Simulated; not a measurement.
Several starts with the same atoms were relaxed. H6O3Si2. Multiplicity 1 throughout.

Method: PBE/def2-TZVP, restricted.

|  | start | first stationary point | final structure | point group | ΔE (kcal/mol) |
|---|---|---|---|---|---|
| A | O[SiH](O)O[SiH3] | very flat minimum | same bonds | C1 | 0.0 |
| B | O[SiH2]O[SiH2]O | minimum | same bonds | C2 | 1.7 |
| C | O[Si](O)(O)[SiH3] | minimum | same bonds | C1 | 20.9 |
| D | O[SiH2][SiH](O)O | minimum | same bonds | C1 | 30.9 |

ΔE is the electronic energy of the final structure above the lowest one found. Bonds are judged by distance (1.2 times the sum of covalent radii, 1.32 for bridging hydrogen, 1.5 where pieces are held stiffly; atoms across a flat four-ring of two O, N, S or halogen bridges, and doubly bridged s-block atoms, are not joined). An optimiser finds the nearest stationary point, so a lower structure may exist. Each isomer stands in the conformation that its start led to.
